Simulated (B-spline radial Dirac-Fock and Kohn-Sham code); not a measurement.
# Form factor and incoherent scattering function of Rn¹⁴⁺

System: radon as Rn¹⁴⁺ in the configuration [Xe] 4f14 5d4.

Level of theory: relativistic Hartree-Fock (Dirac-Fock) wave functions, averaged over the configuration; a radial atomic solver. f₀ is the Fourier transform of the spherical electron density, S the Waller-Hartree incoherent function, and s = sin θ/λ.

| s (Å⁻¹) | f₀ | S |
| --- | --- | --- |
| 0 | 72.000 | 0.000 |
| 0.05 | 71.704 | 0.258 |
| 0.1 | 70.834 | 1.003 |
| 0.15 | 69.434 | 2.159 |
| 0.2 | 67.578 | 3.622 |
| 0.25 | 65.354 | 5.280 |
| 0.3 | 62.861 | 7.035 |
| 0.35 | 60.198 | 8.817 |
| 0.4 | 57.454 | 10.585 |
| 0.45 | 54.710 | 12.316 |
| 0.5 | 52.025 | 14.007 |
| 0.6 | 47.000 | 17.262 |
| 0.7 | 42.557 | 20.327 |
| 0.8 | 38.694 | 23.151 |
| 0.9 | 35.329 | 25.699 |
| 1 | 32.360 | 27.984 |
| 1.1 | 29.711 | 30.052 |
| 1.2 | 27.333 | 31.960 |
| 1.4 | 23.302 | 35.449 |
| 1.6 | 20.175 | 38.626 |
| 1.8 | 17.847 | 41.550 |
| 2 | 16.145 | 44.242 |
| 2.5 | 13.378 | 49.888 |
| 3 | 11.257 | 53.978 |
| 3.5 | 9.301 | 56.920 |
| 4 | 7.665 | 59.158 |
| 5 | 5.645 | 62.428 |
| 6 | 4.704 | 64.695 |

f₀ starts at the number of electrons, 72, and has fallen to half at s ≈ 0.88 Å⁻¹. The sum of ⟨r²⟩ over the electrons is 16.12 bohr².

Values without a named source are computed, but for edge energies of neutral atoms, which are taken from tables.
